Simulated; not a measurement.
Reaction (redistribution): `[SiH3][SiH2][SnH3]` + `CCB(F)S` → `C[CH2][SnH3]` + `FB(S)[SiH2][SiH3]`

Calculated with an electronic-structure code (gas phase, PBE0-D4/def2-TZVP geometries, no zero-point term in ΔE). CCSD(T)/CBS adds triple-zeta CCSD(T) − MP2 to the extrapolated MP2 energy (def2 sets, frozen cores). DFT in def2-TZVPP. def2 core potentials past Kr. For Sn outer-core shells are correlated without core-valence functions, which leaves a few kJ/mol of doubt a bond. One conformer a species, not always the lowest.

`[SiH3][SiH2][SnH3]`:

Z-matrix (Å, degrees):
```
Si
Si 1 2.336
H 1 1.488 2 109.5
H 1 1.488 2 111.6 3 120.5
H 1 1.488 2 109.5 3 -119.0
Sn 2 2.562 1 110.5 3 59.6
H 2 1.489 1 110.0 3 -179.9
H 2 1.489 1 110.0 3 -61.0
H 6 1.708 2 110.3 1 -59.7
H 6 1.708 2 110.3 1 59.7
H 6 1.708 2 111.4 1 -180.0
```

`CCB(F)S`:

Z-matrix (Å, degrees):
```
C
C 1 1.529
H 1 1.093 2 111.3
H 1 1.092 2 111.3 3 -119.9
H 1 1.092 2 111.2 3 119.8
B 2 1.563 1 113.7 3 -64.5
H 2 1.100 1 109.2 3 177.2
H 2 1.094 1 110.8 3 61.3
S 6 1.805 2 121.4 1 136.5
F 6 1.333 2 119.9 1 -44.2
H 9 1.344 6 96.6 2 177.8
```

`C[CH2][SnH3]`:

```xyz
11

C     0.054    1.476   -0.312
C     0.111    0.355    0.714
Sn   -0.120   -1.599   -0.155
H     0.844    1.379   -1.062
H    -0.900    1.489   -0.846
H     0.174    2.456    0.160
H     1.063    0.360    1.250
H    -0.675    0.469    1.465
H     1.124   -1.870   -1.299
H    -1.627   -1.698   -0.958
H    -0.048   -2.818    1.043
```

`FB(S)[SiH2][SiH3]`:

Cartesian coordinates in Å:
```
F -2.335 -0.606 -0.106
B -1.140 -0.925 -0.594
S -0.996 -1.502 -2.288
Si 0.522 -0.704 0.544
Si 0.993 1.579 0.777
H -2.303 -1.406 -2.604
H 0.301 -1.296 1.894
H 1.683 -1.383 -0.095
H 1.235 2.183 -0.560
H -0.161 2.272 1.410
H 2.199 1.787 1.622
```

| species | BHLYP energy (Eh) |
| --- | --- |
| `[SiH3][SiH2][SnH3]` | -798.01168 |
| `CCB(F)S` | -602.80389 |
| `C[CH2][SnH3]` | -295.20008 |
| `FB(S)[SiH2][SiH3]` | -1105.58275 |

Work out ΔE.

ΔE = (-295.20008) + (-1105.58275) − (-798.01168) − (-602.80389) = 0.03274 Eh = +86.0 kJ/mol. CCSD(T)/CBS gives +78.5 kJ/mol.

Largest T1 diagnostic among the species: 0.015.

From r2SCAN to r2SCAN0 (25 % exact exchange), in def2-TZVPP and without D4, ΔE moves by +4.7 kJ/mol. Leaving LDA and LC-ωPBE aside and taking each functional with its dispersion term where it has one, the values, not all of them listed here, spread over 13.3 kJ/mol, from BLYP-D4 to r2SCAN0-D4. LDA lies +6.0 kJ/mol from PBE without D4. At CCSD(T), def2-SVP lies +7.2 kJ/mol from the extrapolated value and def2-TZVPP −2.0 kJ/mol.

Wall times of runs on species here (11 atoms): BLYP-D4/def2-TZVPP single point (4 runs), 1.4 to 2.7 s each; LC-wPBE/def2-TZVPP single point (4 runs), 1.6 to 3.4 s each; CCSD(T)/def2-SVP single point (4 runs), 2.9 to 6.5 s each; r2SCAN0-D4/def2-TZVPP single point (4 runs), 3.2 to 4.8 s each; CCSD(T)/def2-TZVPP single point (4 runs), 73 s to 2.3 min each; PBE0-D4/def2-TZVP vibrational analysis (4 runs), 83 s to 3 min each. They ran on 4 threads of Arm Neoverse V2 or virtual AMD Turin (where recorded). Some hosts were shared, and the program was a development build.
